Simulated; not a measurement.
Results of a calculation; reference values are marked as such.
Species: Ds I. Configuration: [Rn] 5f14 6d7.5 7s1 7p1.5 (fractional occupations, a model configuration). Code: a radial shooting solver on a logarithmic mesh with Libxc functionals. Model: Dirac Kohn-Sham, LDA (Slater exchange, Perdew-Wang correlation), spin-unpolarised, spherical densities, point nucleus; open shells are shared between the two j in proportion to 2j + 1.

Normalised radial functions P(r) = r R(r) (large component), r in bohr:

```
   r/bohr * 6p3/2, o 7p3/2 (the largest magnitude, 1.04, reaches the edge; | marks zero, & curves that meet)
 0.002029                             &
 0.002381                             &
 0.002817                             &
 0.003332                             o*
  0.00391                             o*
 0.004625                             o*
 0.005471                             o*
 0.006421                             o *
 0.007595                             o *
 0.008913                             |o *
  0.01054                             |o *
  0.01247                             |o  *
  0.01464                             |o  *
  0.01731                             |o   *
  0.02048                             |o   *
  0.02404                             |o    *
  0.02843                             |o   *
  0.03363                             |o   *
  0.03947                             |o *
  0.04669                             o*
  0.05479                           * o
  0.06481                        *   o|
  0.07667                      *    o |
  0.08998                     *     o |
   0.1064                       *   o |
   0.1259                          * o|
   0.1478                             |o*
   0.1748                             | o    *
   0.2051                             | o       *
   0.2426                             | o      *
    0.287                             |o *
   0.3368                        *   o|
   0.3984                 *        o  |
   0.4713              *          o   |
   0.5531                  *        o |
   0.6543                            *o
    0.774                             |  o       *
   0.9083                             |    o               *
    1.074                             |     o                    *
    1.261                             |   o                      *
    1.492                             |o                     *
    1.764                          o  |               *
     2.07                      o      |         *
    2.449                   o         |     *
    2.897                o            |  *
      3.4               o             |*
    4.022                o            *
    4.758                 o           *
    5.583                   o         *
    6.605                      o      *
    7.751                        o    *
    9.169                          o  *
    10.85                           o *
    12.73                            o*
    15.06                             &
```

6p3/2: eigenvalue -50.808 eV, 4 radial nodes at r = 0.0497, 0.138, 0.308, 0.664 bohr, <r> = 1.29 bohr, 90 % of the charge inside 1.85 bohr. 7p3/2: eigenvalue -2.253 eV, 5 radial nodes at r = 0.0497, 0.138, 0.306, 0.649, 1.56 bohr, <r> = 4.44 bohr, 90 % of the charge inside 6.81 bohr.

Timing: the run behind this took 0.24 s (wall time) on one thread (processor not recorded).
